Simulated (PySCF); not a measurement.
Job file and geometry (Å, from GFN2-xTB) of an NMR shielding run on `C/N=C\C#C[SiH2]Br`, C4H6BrNSi, GIAO PBE0/pcSseg-1 NMR shielding, non-relativistic, gas phase in PySCF 2.14.0, density-fitted response routines; density fitting, a coarse starting grid and PySCF grid level 2 are the driver's defaults:

```
$ OMP_NUM_THREADS=1 python probes_run.py task.json out

{"job": {"kind": "nmr", "xc": "PBE0", "basis": "pcSseg-1"}, "charge": 0, "multiplicity": 1}
C     -2.334554    -0.181246    -0.711711
N     -2.333531     0.198202     0.663148
C     -1.264385     0.335227     1.319620
C      0.065435     0.147787     0.856544
C      1.183662    -0.029798     0.427023
Si     2.893797    -0.253720    -0.215058
Br     3.537713     1.733425    -1.000212
H     -1.339149    -0.356276    -1.137924
H     -2.939648    -1.084839    -0.805033
H     -2.838283     0.608042    -1.272386
H     -1.358606     0.627727     2.361775
H      3.822891    -0.587396     0.852552
H      2.900270    -1.156647    -1.356066
```

Q: Write the output of this run.

A: 
```
coarse grid: 54416 points
cycle   1  E = -3073.3652556926  dE = -3.723e-01  |g| = 7.725e-01  |ddm| = 3.703e+00
cycle   2  E = -3073.3562412502  dE =  9.014e-03  |g| = 5.541e-01  |ddm| = 1.108e+00
cycle   3  E = -3073.3947932297  dE = -3.855e-02  |g| = 2.951e-01  |ddm| = 7.718e-01
cycle   4  E = -3073.4126084296  dE = -1.782e-02  |g| = 7.867e-02  |ddm| = 2.840e-01
cycle   5  E = -3073.4139637041  dE = -1.355e-03  |g| = 1.932e-02  |ddm| = 8.945e-02
cycle   6  E = -3073.4140304583  dE = -6.675e-05  |g| = 9.168e-03  |ddm| = 2.092e-02
cycle   7  E = -3073.4140510447  dE = -2.059e-05  |g| = 2.269e-03  |ddm| = 8.705e-03
cycle   8  E = -3073.4140522548  dE = -1.210e-06  |g| = 4.499e-04  |ddm| = 2.391e-03
final grid: 113056 points
cycle   9  E = -3073.4140639154  dE =  6.387e-09  |g| = 5.677e-04  |ddm| = 2.085e-03
cycle  10  E = -3073.4140637769  dE =  1.386e-07  |g| = 9.505e-04  |ddm| = 1.289e-03
cycle  11  E = -3073.4140639812  dE = -2.043e-07  |g| = 2.132e-04  |ddm| = 8.514e-04
cycle  12  E = -3073.4140639913  dE = -1.010e-08  |g| = 2.448e-05  |ddm| = 1.633e-04
cycle  13  E = -3073.4140639915  dE = -1.337e-10  |g| = 9.788e-06  |ddm| = 2.972e-05
converged SCF energy = -3073.4140639915

GIAO shielding tensors (ppm)
atom      isotropic    diamagn.    paramagn.     s11        s22        s33       span
  0 C      138.627     250.459    -111.832    114.371    131.057    170.453     56.082
  1 N     -171.723     327.738    -499.461   -612.673   -196.005    293.509    906.182
  2 C       40.955     253.131    -212.175    -57.551     62.306    118.110    175.660
  3 C       82.435     267.329    -184.894    -14.205     -1.466    262.976    277.181
  4 C       85.692     259.028    -173.336     18.803     25.771    212.502    193.698
  5 Si     394.020     879.110    -485.090    370.436    378.056    433.570     63.134
  6 Br    2721.582    3124.781    -403.199   2521.314   2762.003   2881.428    360.114
  7 H       27.621      33.206      -5.584     23.986     28.312     30.566      6.580
  8 H       27.698      29.227      -1.529     25.087     26.025     31.982      6.895
  9 H       27.694      29.473      -1.779     25.304     25.980     31.798      6.494
 10 H       23.899      28.262      -4.363     20.358     23.517     27.823      7.465
 11 H       26.223      26.953      -0.729     21.693     24.494     32.483     10.789
 12 H       26.190      28.202      -2.011     21.844     24.504     32.223     10.380
```

Relativistic effects, spin–orbit coupling among them, are left out; they matter for Br and for the light atoms bonded to it.

Size and cost of the density-fitted run: 180 basis functions, 62 s wall time on 1 thread of an Arm Neoverse N1, shared host; peak memory 0.75 GiB.
